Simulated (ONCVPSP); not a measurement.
**Cd ONCV: all-electron and pseudo phase curves**

- Element: cadmium
- Generator: ONCVPSP 4.0.1
- Type: optimised norm-conserving Vanderbilt (ONCV)
- Functional: PBE
- Relativity: scalar-relativistic
- Frozen core: [Ar] 3d10
- Valence charge: 20
- Reference configuration: 4s2 4p6 4d10 5s2
- Partial waves: 4s+5s: rc 1.30 bohr, ncon 4, nbas 8, qcut 10.6 1/bohr, 2 projectors; 4p: rc 1.10 bohr, ncon 4, nbas 7, qcut 7.2 1/bohr, 3 projectors, debl 1.6 Ha; 4d: rc 1.25 bohr, ncon 4, nbas 8, qcut 6.6 1/bohr, 2 projectors, debl 0.7 Ha; f scattering state at 0.27 Ha: rc 1.10 bohr, ncon 4, nbas 7, qcut 11.5 1/bohr, local
- Local potential: the f channel
- Core correction: none

In the p channel the program set the typed energies aside and used -2.461, 0.250, 1.850 Ha.

The phase is arctan(r·R′/R) of the radial function R(r), unwrapped; energies in Ha, scanned from -5 to 5 Ha. A pole is an energy at which the radial function vanishes at the test radius. The pseudo phase is shifted by a multiple of π to meet the all-electron one at the reference energy, and phase errors are pseudo minus all-electron; the curves can meet again beyond the range given. Levels narrower than the energy grid can be missing from the lists of poles.

Problem. For each channel, where are the poles, and over which energies does the pseudopotential scatter like the atom?

Solution.

```csv
channel,radius (bohr),reference energy (Ha),"poles, all-electron","poles, pseudo",unbroken range about the reference energy with phases within 0.05 rad,phase error 1 Ha above the reference energy (rad)
s,1.32,-0.21,-2.84,-2.84,the whole range,+0.000
p,1.12,-2.46,1.00,1.00,the whole range,+0.000
d,1.27,-0.43,2.12,2.12,the whole range,-0.000
f,1.12,0.27,none,none,the whole range,+0.005
```

Note: ghosts flagged at negative energy: p at -901.9 eV; GHOST(+) flagged for s at 167.5 eV. A true bound ghost makes a file unfit for plane-wave use.

Phases in the f channel:

| E (Ha) | all-electron | pseudo |
| --- | --- | --- |
| -4.96 | 1.231 | 1.233 |
| -4.48 | 1.213 | 1.215 |
| -4.00 | 1.191 | 1.193 |
| -3.52 | 1.166 | 1.168 |
| -3.04 | 1.136 | 1.138 |
| -2.56 | 1.100 | 1.102 |
| -2.08 | 1.055 | 1.057 |
| -1.60 | 0.998 | 1.000 |
| -1.12 | 0.924 | 0.925 |
| -0.64 | 0.823 | 0.824 |
| -0.16 | 0.681 | 0.682 |
| 0.32 | 0.478 | 0.478 |
| 0.80 | 0.192 | 0.193 |
| 1.28 | -0.170 | -0.164 |
| 1.76 | -0.533 | -0.522 |
| 2.24 | -0.824 | -0.808 |
| 2.72 | -1.031 | -1.013 |
| 3.20 | -1.177 | -1.157 |
| 3.68 | -1.283 | -1.260 |
| 4.16 | -1.362 | -1.338 |
| 4.64 | -1.425 | -1.398 |

Cost: the ONCVPSP run behind this took 7.9 s on one thread (processor not recorded).
